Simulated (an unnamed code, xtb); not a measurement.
Stretching the Sn1–H2 bond in H4Sn (SMILES [SnH4]) (multiplicity 1 held, fragments rigid). Energies count from the point at 1.709 Å.
Geometry at that point (charge 0, multiplicity 1):
| atom | x (Å) | y (Å) | z (Å) |
|---|---|---|---|
| Sn | 0.0000 | 0.0000 | 0.0000 |
| H | 1.3017 | 0.6999 | -0.8572 |
| H | 0.6024 | -0.8591 | 1.3484 |
| H | -1.0572 | 1.2310 | 0.5349 |
| H | -0.8469 | -1.0719 | -1.0261 |

| level | energy at R = 5.467 Å (kcal/mol) | cost |
|---|---|---|
| GFN2-xTB | 85.22 | - |
| R-HF/def2-SVP | 159.58 | - |
| U-HF/def2-SVP | 59.80 | - |
| R-MP2/def2-SVP | 101.26 | - |
| U-MP2/def2-SVP | 72.24 | - |
| R-SCS-MP2/def2-SVP | 90.47 | - |
| U-SCS-MP2/def2-SVP | 74.57 | - |
| R-CCSD/def2-SVP | 82.71 | - |
| U-CCSD/def2-SVP | 75.08 | - |
| R-CCSD(T)/def2-SVP | 68.54 | - |
| U-CCSD(T)/def2-SVP | 75.21 | - |
| R-CCSDT/def2-SVP | 75.75 | - |
| R-CCSDT(Q)/def2-SVP | 75.06 | - |
| CASSCF(2,2)/def2-SVP | 70.00 | - |
| SC-NEVPT2 on CASSCF(2,2)/def2-SVP | 73.38 | ×1 |
| FIC-NEVPT4(SD) on CASSCF(2,2)/def2-SVP | 75.22 | ×1 |
| FIC-MRCISD on CASSCF(2,2)/def2-SVP | 75.29 | - |
| FIC-MRCISD+Q on CASSCF(2,2)/def2-SVP | 75.58 | ×1 |

The rows run from 59.80 (U-HF/def2-SVP) to 159.58 kcal/mol (R-HF/def2-SVP). In def2-SVP the value moves R-HF 159.58, R-MP2 101.26, R-CCSD 82.71, R-CCSD(T) 68.54, a shift of -91.04 from R-HF to R-CCSD(T). With the bond stretched this far, R-CCSD ends too high and R-CCSD(T) too low beside R-CCSDT(Q) (75.06) and FIC-MRCISD+Q (75.58): this is a failure of these two methods on a closed-shell reference, and neither value is the bond's true energy.

R- and RO- levels are restricted; in cc, def2 and unpolarised 6-31G sets they are followed outwards from rest. Unrestricted levels (U-) break spin symmetry where that is lower. Active spaces are followed from a long bond inwards. Curves can end on different states.

Correlated levels freeze the cores. Filled d and f shells under p-block atoms count as core.

Doubts at one or more of the structures used: a restricted determinant that unrestricted orbitals would lower (R-HF/def2-SVP, R-MP2/def2-SVP, R-SCS-MP2/def2-SVP, R-CCSD/def2-SVP, R-CCSD(T)/def2-SVP, R-CCSDT/def2-SVP, R-CCSDT(Q)/def2-SVP); a spin-contaminated determinant (U-HF/def2-SVP, U-MP2/def2-SVP, U-SCS-MP2/def2-SVP, U-CCSD/def2-SVP, U-CCSD(T)/def2-SVP); other coupled-cluster roots lie near (R-CCSD/def2-SVP, R-CCSD(T)/def2-SVP, R-CCSDT/def2-SVP, R-CCSDT(Q)/def2-SVP); T1 above 0.05 (R-CCSD/def2-SVP, R-CCSD(T)/def2-SVP, R-CCSDT/def2-SVP, R-CCSDT(Q)/def2-SVP).

Run with the unnamed code (Gaussian orbitals); xtb for the GFN methods. Each number belongs to the level named beside it. In def2 rows elements past Kr take small-core potentials, without spin–orbit coupling. The GFN methods have no spin term and hold the electronic entropy of 300 K.

Costs are rough ratios of core time to SC-NEVPT2 on CASSCF(2,2)/def2-SVP (about 2.8 s over the structures, on one shared machine); a dash marks a level with no comparable run of its own.

The unnamed code is a program for electronic structure.
